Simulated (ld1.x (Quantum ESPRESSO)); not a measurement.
**Building the PAW potential for Fe (LDA (PZ), scalar-relativistic).**

* Element: iron
* Generator: ld1.x (Quantum ESPRESSO) 7.5
* Type: PAW
* Functional: LDA (PZ)
* Relativity: scalar-relativistic
* Frozen core: [Ar]
* Valence charge: 8
* Reference configuration: 3d6 4s1.5 4p0 (charge +0.5)
* Partial waves: 4s (bound): rcut 2.72, rcutus 3.48 bohr; 4s channel at 0.45 Ry: rcut 2.72, rcutus 3.48 bohr; 4p (bound, empty): rcut 2.72, rcutus 3.84 bohr; 4p channel at 0.05 Ry: rcut 2.72, rcutus 3.84 bohr; 3d (bound): rcut 2.16, rcutus 2.72 bohr; 3d channel at -0.3 Ry: rcut 2.16, rcutus 2.72 bohr
* Local potential: all-electron potential smoothed inside 3.48 bohr (lloc = -1)
* Core correction: Bessel-smoothed model core inside 1.05 bohr
* Augmentation charge: GAUSS, radius 1.68 bohr

All-electron outer shells of the reference configuration (LDA (PZ), scalar-relativistic, ld1.x):

```tsv
shell	level (eV)	outermost node (bohr)	outermost maximum (bohr)
3p	-64.04	0.30	0.72
3d	-11.83	–	0.71
4s	-8.94	1.00	2.32
4p	-4.34	1.10	3.02
```

**Question.** Does the generator finish with these settings?

**Answer.** Yes, a potential is produced and its reference levels are reproduced.

**Question.** Estimate the cutoffs (Ry, on a coarse ladder) from which the occupation-weighted sum of valence levels, in a spherical-Bessel basis at the reference potential, stays within 10 and 1 mRy of its value at 400 Ry.

**Answer.** 12 Ry and 18 Ry.

**Question.** Does the potential have ghost states?

**Answer.** No extra level below or beside the all-electron valence levels (s, p, d, f tested).

**Question.** Is the overlap operator S = 1 + Σ q|β⟩⟨β| positive definite (Bessel basis up to 400 Ry)?

**Answer.** Yes: its lowest eigenvalue is 0.09 (d channel).

**Question.** Which valence shell sets the plane-wave cutoff?

**Answer.** 3d: its level needs 12 Ry to come within 1 mRy, against 6 Ry for 4s.

Its largest configuration-test error is +0.8 meV (3d6 4s2 4p0). Test run stopped at test 4 of 9 (negative rho), 1 before it not solved. Not counted: 3d6 4s0 4p0 (solver errors, printed error -411 eV).

Time and hardware: the calculation behind this needed 2.7 s (wall time) on one thread (processor not recorded).
